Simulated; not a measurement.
Frontier orbitals of `C#[C][In]([CH3])[C]#C`.

Cartesian coordinates in Å:
```
C -1.488 -2.870 0.447
C -0.932 -1.808 0.285
In -0.021 0.049 -0.026
C -0.975 1.607 -1.124
C 1.884 0.259 0.811
C 2.988 0.416 1.281
H -1.970 -3.810 0.594
H -1.056 1.314 -2.172
H -0.407 2.533 -1.055
H -1.984 1.766 -0.740
H 3.960 0.544 1.699
```

Total charge 0; spin multiplicity 1. Correlated methods include outer-core shells of In, which these sets cover unevenly. In: def2 effective core potential. All single points use the PBE0-D4/def2-TZVP geometry. Basis def2-TZVPP, the Gaussian-basis code of the program.

```
functional  HOMO (eV)  LUMO (eV)
    B97M-V      -6.78      -2.43
```

Question: Give HOMO and LUMO (eV) with LDA (SPW92), PBE, revPBE, BLYP, r2SCAN, PBE0, B3LYP, r2SCANh, r2SCAN0, HSE06 (plane-wave form), BHLYP, CAM-B3LYP, LC-ωPBE, ωB97X-V, ωB97M-V, HF. (An estimate is asked.)

Answer: The calculation gave: 
| functional | HOMO | LUMO |
| --- | --- | --- |
| LDA (SPW92) | -6.78 | -2.81 |
| PBE | -6.58 | -2.51 |
| revPBE | -6.50 | -2.38 |
| BLYP | -6.41 | -2.44 |
| r2SCAN | -6.80 | -2.29 |
| PBE0 | -7.75 | -1.76 |
| B3LYP | -7.51 | -2.02 |
| r2SCANh | -7.24 | -2.03 |
| r2SCAN0 | -7.91 | -1.64 |
| HSE06 (plane-wave form) | -7.35 | -2.12 |
| BHLYP | -8.78 | -1.04 |
| CAM-B3LYP | -9.08 | -0.92 |
| LC-ωPBE | -10.48 | 0.22 |
| ωB97X-V | -10.08 | 0.08 |
| ωB97M-V | -9.97 | -0.15 |
| HF | -10.37 | 0.93 |

B3LYP here is the variant with VWN-RPA as its local correlation; programs differ in this. LC-ωPBE has ω = 0.4 bohr⁻¹.

Wall times of runs on this molecule (11 atoms): LC-wPBE/def2-TZVPP single point, 3.5 s; PBE0-D4/def2-TZVPP single point, 3.9 s; B97M-V/def2-TZVPP single point, 8 s; wB97M-V/def2-TZVPP single point, 12 s; PBE0-D4/def2-TZVP relaxation, 24 s; PBE0-D4/def2-TZVP vibrational analysis, 3.2 min. They ran on 4 threads of AMD EPYC 7B13. The hosts were shared, so the times are rough. The program was a development build.
